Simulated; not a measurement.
Reaction (redistribution): `C#CC[SiH2][GaH2]` + trimethylsilane → `C#CC[SiH3]` + `C[Si](C)(C)[GaH2]`

Isolated molecules relaxed with PBE0-D4/def2-TZVP; ΔE leaves out vibrations. CCSD(T)/CBS adds triple-zeta CCSD(T) − MP2 to the extrapolated MP2 energy (def2 sets, frozen cores). DFT in def2-TZVPP. B3LYP here is the variant with VWN-RPA as its local correlation; programs differ in this. HSE06 is defined as in plane-wave codes. For Ga outer-core shells are correlated without core-valence functions, which leaves a few kJ/mol of doubt a bond. Scalar relativity is left out up to krypton. One conformer a species, not always the lowest.

| level | ΔE (kJ/mol) |
| --- | --- |
| r2SCAN-D4 | 36.4 |
| PBE0-D4 | 33.8 |
| B3LYP-D4 | 23.0 |
| r2SCAN0-D4 | 35.4 |
| CAM-B3LYP-D4 | 23.0 |
| HSE06 | 32.2 |
| CCSD(T)/def2-TZVPP | 29.8 |
| MP2/def2-QZVPP | 30.4 |

(1) What does CCSD(T)/CBS give? (Estimate.)

Largest T1 diagnostic among the species: 0.013.

## Answers

(1) The calculation gave: +28.7 kJ/mol. The listed levels differ from it by 7.7, 5.1, -5.7, 6.7, -5.7, 3.5, 1.1, 1.7 kJ/mol.

From BLYP to BHLYP (50 % exact exchange), in def2-TZVPP and without D4, ΔE moves by +3.9 kJ/mol. In def2-TZVPP, CCSD(T) changes the Hartree–Fock value by +21.3 kJ/mol (the triples alone add +4.4 kJ/mol) and MP2 changes it by +22.7 kJ/mol. The D4 term adds +4.1 kJ/mol with B3LYP and +1.7 kJ/mol with PBE0; it sums over pairs of atoms, weighted by their polarisabilities, and B3LYP, whose exchange is more repulsive, gets the larger term.

CCSD(T)/CBS has its own doubt, a few kJ/mol and more with outer-core shells, so smaller differences from it don't rank the levels.

Wall-clock times of runs on species here (10 to 16 atoms): PBE0-D4/def2-TZVPP single point (4 runs), 1.8 to 4.7 s each on 2 to 4 threads, plus one NVIDIA H100 GPU for one of the runs; PBE0-D4/def2-TZVP vibrational analysis (3 runs), 1.7 to 4.1 min each on 2 to 4 threads. They ran on AMD EPYC 9R14 or AMD EPYC 9R45 (where recorded). Some hosts and some GPUs were shared, and the program was a development build.
